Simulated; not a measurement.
The structure below was handed to an optimiser as a first guess. [H5O7Si2]− (intended: bonds 5 H–O, 8 O–Si), positions of Si2 and O5 exchanged; pre-relaxed with GFN2-xTB. The geometry shown is the pre-relaxed one.

```xyz
14

O     -0.4319     0.7339     2.4226
Si     0.5500    -0.7686     0.4198
O      0.2337    -2.3869     0.2778
O      2.1906    -0.7170     0.5904
O     -0.1506    -0.5674     1.9350
Si    -0.4725     0.7938    -0.8382
O     -1.0541     1.8887     0.0947
O      0.4859     1.3814    -2.0863
O     -1.5599    -0.1527    -1.6904
H     -0.6826    -2.5788     0.1056
H      2.5309    -1.2345     1.3185
H     -0.7362     1.2426     1.6111
H      1.1019     2.0366    -1.7797
H     -2.0053     0.3287    -2.3805
```
Charge -1, spin multiplicity 1.

Level of theory: PBE/def2-SVPD, restricted.

After 45 energy evaluations the energy has fallen by 14.3 kcal/mol and it keeps the bonding that the shown geometry already has, SMILES [O-][Si](O)(O)[Si](O)(O)OO, which is not the intended one. The end point (C1): minimum.

Final geometry:
Bonds (Å): O1–O5 1.493, O1–H12 1.071, Si2–O3 1.700, Si2–O4 1.700, Si2–O5 1.728, Si2–Si6 2.358, O3–H10 0.974, O4–H11 0.976, Si6–O7 1.615, Si6–O8 1.728, Si6–O9 1.724, O8–H13 0.973, O9–H14 0.973; angles (°): O5–O1–H12 101.7, O3–Si2–O4 104.0, O3–Si2–O5 107.3, O3–Si2–Si6 115.5, O4–Si2–O5 107.6, O4–Si2–Si6 120.3, O5–Si2–Si6 101.3, Si2–O3–H10 109.3, Si2–O4–H11 106.6, O1–O5–Si2 97.5, Si2–Si6–O7 102.7, Si2–Si6–O8 118.1, Si2–Si6–O9 102.8, O7–Si6–O8 113.4, O7–Si6–O9 120.6, O8–Si6–O9 99.7, Si6–O8–H13 108.5, Si6–O9–H14 111.2.

Another start of this set ends 123.5 kcal/mol lower at this level (the intended structure, bonds 5 H–O, 8 O–Si; C1). Bonds are judged by distance (1.2 times the sum of covalent radii, 1.32 for bridging hydrogen, 1.5 where pieces are held stiffly; atoms across a flat four-ring of two O, N, S or halogen bridges, and doubly bridged s-block atoms, are not joined).
